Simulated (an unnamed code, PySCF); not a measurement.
Stretching the Zn1–H2 bond in HIZn (SMILES [ZnH][I]) (multiplicity 1 held, fragments rigid). Energies count from the point at 1.531 Å.
Geometry at that point (charge 0, multiplicity 1):
| atom | x (Å) | y (Å) | z (Å) |
|---|---|---|---|
| Zn | 0.0000 | 0.0000 | -1.5252 |
| H | 0.0000 | 0.0000 | -3.0559 |
| I | 0.0000 | 0.0000 | 0.9210 |

| level | energy at R = 4.898 Å (kcal/mol) | cost |
|---|---|---|
| R-HF/3-21G | 146.36 | - |
| R-HF/def2-TZVPP | 140.69 | - |
| U-HF/def2-TZVPP | 55.73 | - |
| R-PBE/def2-TZVPP | 100.56 | ×1 |
| R-r2SCAN/def2-TZVPP | 110.33 | ×2 |
| R-B3LYP/def2-TZVPP | 109.05 | ×0.7 |
| U-B3LYP/def2-TZVPP | 76.91 | - |
| R-wB97X-V/def2-TZVPP | 138.70 | ×2 |
| U-MP2/def2-TZVPP | 75.81 | - |
| R-SCS-MP2/def2-TZVPP | 106.48 | - |
| U-SCS-MP2/def2-TZVPP | 77.99 | - |
| R-CCSD/def2-TZVPP | 87.48 | - |
| U-CCSD/def2-TZVPP | 77.28 | - |
| R-CCSD(T)/def2-TZVPP | 66.69 | ×3 |
| U-CCSD(T)/def2-TZVPP | 77.88 | - |
| CASSCF(2,2)/def2-TZVPP | 65.87 | - |
| SC-NEVPT2 on CASSCF(2,2)/def2-TZVPP | 74.78 | - |
| FIC-NEVPT4(SD) on CASSCF(2,2)/def2-TZVPP | 77.56 | - |
| FIC-MRCISD on CASSCF(2,2)/def2-TZVPP | 75.76 | - |
| FIC-MRCISD+Q on CASSCF(2,2)/def2-TZVPP | 77.98 | - |

The rows run from 55.73 (U-HF/def2-TZVPP) to 146.36 kcal/mol (R-HF/3-21G). In def2-TZVPP the value moves U-HF 55.73, U-MP2 75.81, U-CCSD 77.28, U-CCSD(T) 77.88, a shift of 22.15 from U-HF to U-CCSD(T). The 4 R-functionals in def2-TZVPP without D3 or D4 span 38.15, from R-PBE to R-wB97X-V. At this length restricted coupled cluster fails: R-CCSD ends too high (87.48) and R-CCSD(T) too low (66.69), against 77.88 for U-CCSD(T) and 77.98 for FIC-MRCISD+Q, so those two values show the method breaking down on a closed-shell reference and are not the bond's true energy.

Restricted levels (R-, RO-) in cc, def2 and unpolarised 6-31G sets keep to the state of the molecule at rest. Unrestricted levels (U-) break spin symmetry where that is lower. Active spaces are followed from a long bond inwards. Levels need not reach the same state.

Cores are frozen in the correlated methods. Filled d and f shells under p-block atoms count as core. Rows in 3-21G carry no dispersion term and start afresh at each structure; the Pople sets are all-electron and without relativity.

Doubts at one or more of the structures used: a restricted determinant that unrestricted orbitals would lower (R-HF/3-21G, R-HF/def2-TZVPP, R-PBE/def2-TZVPP, R-r2SCAN/def2-TZVPP, R-B3LYP/def2-TZVPP, R-wB97X-V/def2-TZVPP, R-SCS-MP2/def2-TZVPP, R-CCSD/def2-TZVPP, R-CCSD(T)/def2-TZVPP); a spin-contaminated determinant (U-HF/def2-TZVPP, U-B3LYP/def2-TZVPP, U-MP2/def2-TZVPP, U-SCS-MP2/def2-TZVPP, U-CCSD/def2-TZVPP, U-CCSD(T)/def2-TZVPP); other coupled-cluster roots lie near (R-CCSD/def2-TZVPP, R-CCSD(T)/def2-TZVPP); T1 above 0.05 (R-CCSD/def2-TZVPP, R-CCSD(T)/def2-TZVPP).

The values were computed with the unnamed code (Gaussian basis) for Hartree–Fock, density functionals and correlated methods; PySCF for 3-21G rows. Values without a source in brackets are computed. In def2 rows elements past Kr take small-core potentials, without spin–orbit coupling.

Costs are rough ratios of core time to R-PBE/def2-TZVPP (about 7 s over the structures, on one shared machine); a dash marks a level with no comparable run of its own.

The unnamed code is a first-principles code.
